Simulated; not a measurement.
Total energies of AlMe2(NMe2) (C₄H₁₂AlN) from the program at PBE0-D4/def2-TZVP, gas phase (1 Eh = 27.2114 eV = 2625.5 kJ/mol). The reference geometry is relaxed at PBE-D4/def2-SVP.

```json
{"state": "charge 0 singlet", "geometry": "reference", "energy (Eh)": "-456.58216"}
{"state": "charge 1 doublet", "geometry": "reference", "energy (Eh)": "-456.28927"}
{"state": "charge 1 doublet", "geometry": "relaxed at PBE-D4/def2-SVP", "energy (Eh)": "-456.30093"}
{"state": "free Al atom (doublet)", "geometry": "–", "energy (Eh)": "-242.24894"}
{"state": "free C atom (triplet)", "geometry": "–", "energy (Eh)": "-37.80537"}
{"state": "free H atom (doublet)", "geometry": "–", "energy (Eh)": "-0.50104"}
{"state": "free N atom (quartet)", "geometry": "–", "energy (Eh)": "-54.54382"}
```

Problem. Work out the vertical ionisation energy to the doublet.

Solution. E(charge 1 doublet) − E(charge 0 singlet) = -456.28927 − (-456.58216) = 0.29289 Eh = 7.97 eV. For comparison, −ε of the highest occupied level is 6.10 eV at this level, 1.87 eV less.

Problem. How much does the charge 1 doublet relax, and what is the adiabatic ionisation energy?

Solution. Relaxation: -456.28927 − (-456.30093) = 0.01166 Eh = 0.32 eV. Adiabatic ionisation energy: 0.28123 Eh = 7.65 eV, without zero-point energy. 

Problem. What is the binding energy per atom against free atoms?

Solution. Atoms: 1 × (-242.24894) + 4 × (-37.80537) + 12 × (-0.50104) + 1 × (-54.54382) = -454.02672 Eh. Binding: -454.02672 − (-456.58216) = 2.55544 Eh = 69.54 eV, or 3.86 eV for each of 18 atoms (no zero-point energy, no counterpoise term).

Run times: 3 timed runs behind this (PBE0-D4/def2-TZVP single point; inputs of 18 atoms) took 6 to 15 s of wall time each, on 2 threads of AMD EPYC 7R13. Launch command: `dft run in.yaml --threads 2 --pin off --events-out ev --progress --plain --max-ram 32768MiB --backend cpu`. The hosts were shared with other jobs. The program was a development build.
